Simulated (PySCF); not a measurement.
A species of formula C6H14OP2 has this rotational fingerprint, computed with PBE0/pcSseg-1 in PySCF (dipole) on a GFN2-xTB geometry, gas phase:

```
Rotational constants : A = 1457, B = 959.9, C = 683.7 MHz
Dipole components    : |μa| = 0.92 D, |μb| = 1.23 D, |μc| = 0.55 D
Inertial defect      : -134.36 u·Å²
κ                    : -0.29
```

Question: Which candidate fits, each taken in the one conformer that was computed?
A. `[CH3:1][O:2][CH2:3]/[P:4]=[P:5]/[C:6]([CH3:7])([CH3:8])[CH3:9]` with C1–O2–C3–P4 -179°, O2–C3–P4–P5 -4°
B. `[CH3:1]/[CH:2]=[CH:3]/[P@@:4]([CH3:5])(=[O:6])[P:7]([CH3:8])[CH3:9]` with C2–C3–P4–C5 -128°, C3–P4–P7–C8 -175°
C. `[CH3:1][P:2]([CH3:3])[P:4]([CH2:5][OH:6])[CH:7]1[CH2:8][CH2:9]1` with C1–P2–P4–C5 -85°, P2–P4–C5–O6 -51°, P4–C5–O6–H 60°, P2–P4–C7–C8 -98°
D. `[CH3:1][O:2][CH2:3][P:4]1[CH2:5][CH2:6][PH:7][CH2:8][CH2:9]1` with C1–O2–C3–P4 180°, O2–C3–P4–C5 -49°, C3–P4–C5–C6 166°, P4–C5–C6–P7 -68°, C5–C6–P7–C8 52°, C6–P7–C8–C9 -52°
E. `[CH3:1][P:2]([CH3:3])[P@@:4]([CH3:5])(=[O:6])[CH:7]1[CH2:8][CH2:9]1` with C1–P2–P4–C5 -176°, P2–P4–C7–C8 -166°

Answer: C. It is CP(C)P(CO)C1CC1, an asymmetric top, point group C1. The candidates at the same level (rigid rotor, commonest isotopes):

```json
{"SMILES": "COCP1CCPCC1", "A (MHz)": "2088", "B (MHz)": "656.4", "C (MHz)": "645.6", "μa (D)": "2.78", "μb (D)": "0.00", "μc (D)": "0.30", "Δ (u·Å²)": "-229.12", "point group": "Cs", "rotor": "near-prolate asymmetric top"}
{"SMILES": "CP(C)P(CO)C1CC1", "A (MHz)": "1457", "B (MHz)": "959.9", "C (MHz)": "683.7", "μa (D)": "0.92", "μb (D)": "1.23", "μc (D)": "0.55", "Δ (u·Å²)": "-134.36", "point group": "C1", "rotor": "asymmetric top"}
{"SMILES": "CP(C)[P@@](C)(=O)C1CC1", "A (MHz)": "1796", "B (MHz)": "916.7", "C (MHz)": "757.8", "μa (D)": "0.20", "μb (D)": "0.17", "μc (D)": "2.27", "Δ (u·Å²)": "-165.88", "point group": "C1", "rotor": "asymmetric top"}
{"SMILES": "C/C=C/[P@@](C)(=O)P(C)C", "A (MHz)": "1740", "B (MHz)": "767.1", "C (MHz)": "648.8", "μa (D)": "0.94", "μb (D)": "0.44", "μc (D)": "2.07", "Δ (u·Å²)": "-170.24", "point group": "C1", "rotor": "asymmetric top"}
{"SMILES": "COC/P=P/C(C)(C)C", "A (MHz)": "2361", "B (MHz)": "616.1", "C (MHz)": "550.7", "μa (D)": "1.42", "μb (D)": "0.00", "μc (D)": "0.02", "Δ (u·Å²)": "-116.55", "point group": "C1", "rotor": "near-prolate asymmetric top"}
```

`C/C=C/[P@@](C)(=O)P(C)C` has B 20 % too low; `COC/P=P/C(C)(C)C` has A 62 % too high; `COCP1CCPCC1` has A 43 % too high; `CP(C)[P@@](C)(=O)C1CC1` has A 23 % too high. No structure here is proved a minimum.

Run times: 5 timed runs behind this (PBE0/pcSseg-1 NMR shielding; inputs of 23 atoms) took 42 s to 2.5 min of wall time each (median 59 s), on one thread of Arm Neoverse V1 or Arm Neoverse V2 (where recorded). Some hosts were shared, so the times are rough.
